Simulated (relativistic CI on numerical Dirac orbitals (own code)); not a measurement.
**Mc I: what numerical and physical settings do to a radial Dirac CI calculation**

Reference input:

```
atom Mc  Z=115  charge=0  electrons=115
nucleus A=290  rms_radius_fm=6.1036
hamiltonian dirac-coulomb  breit=on  qed=on  c_scale=1
orbitals kli  potential=per-configuration
slater_scale 1
correlation none
mixing on
grid step=0.0125 r_max=393.8
scf mixing=0.4 start=green max_iterations=150 tolerance=2e-08 node_fill=0.05
configurations
  [Rn] 5f14 6d10 7s2 7p3
  [Rn] 5f14 6d10 7s2 7p2 7d
  [Rn] 5f14 6d10 7s2 7p2 8s
  [Rn] 5f14 6d10 7s2 7p2 8p
  [Rn] 5f14 6d10 7s2 7p2 8d
end
```

Computed lowest total energy -50796.93059 Ha, first excitation 15296.1 cm⁻¹, 69 SCF steps. Runs with settings changed; * marks those that are bad on purpose (the QED terms keep the true α when c is scaled):

| Changed | Outcome | Lowest level | ΔE (Ha) | First excitation (cm⁻¹) | SCF steps | Message |
| --- | --- | --- | --- | --- | --- | --- |
| speed of light × 0.8 | converged | 7p3 2P°_3/2 | -11600 | 5577.3 | 73 | orbitals of one symmetry overlap by 7.4e-03 |
| Slater scale 0.5 | converged | 7p3 2P°_3/2 | -0.000669 | 14066.7 | 69 |  |
| node fill of the KLI weights 0.5 | converged | 7p3 2P°_3/2 | -0.00914 | 13820.2 | 72 |  |
| iteration limit 30, QED terms off | converged | 7p3 2P°_3/2 | -62.7 | 15225.5 | 69 |  |
| configuration list: no such shell * | refused |  |  |  | 0 | configuration [Rn] 5f14 6d10 7s2 7p2 2d: l must be smaller than n |
| charge 2 * | refused |  |  |  | 0 | configuration [Rn] 5f14 6d10 7s2 7p3 has 115 electrons, the ion has 113 |

With so few configurations and no correlation, terms lie too far apart (by 10 to 50 % near neutrality), their order can be wrong, and levels of other configurations are missing.
